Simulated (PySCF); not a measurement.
The numbers are results of PySCF 2.14.0 with B3LYP-D3(BJ)/def2-TZVP // B3LYP-D3(BJ)/def2-SVP, not measurements. All species are isolated molecules in the gas phase. One relaxed conformer stands for a flexible species; it need not be the lowest. B3LYP has the VWN-RPA correlation part, as in Gaussian. Excitations are Tamm–Dancoff values on a coarser integration grid. The basis has no diffuse functions, so Rydberg states are missing or too high.

Reference species: [In(Cl)3(CH3OH)] (neutral, multiplicity 1).

```json
{
 "S1 oscillator strength": "0.002",
 "S1–T1 gap (TDA)": "0.34 eV"
}
```

Changed species: [In(Cl)3(CH3CN)] (adduct with CH3CN; the reference has adduct with CH3OH).

Task: Predict the effect on the S1 oscillator strength and S1–T1 gap (TDA).

Result: the S1 oscillator strength is nearly the same; the S1–T1 gap (TDA) drops by 0.02 eV, to 0.32 eV.
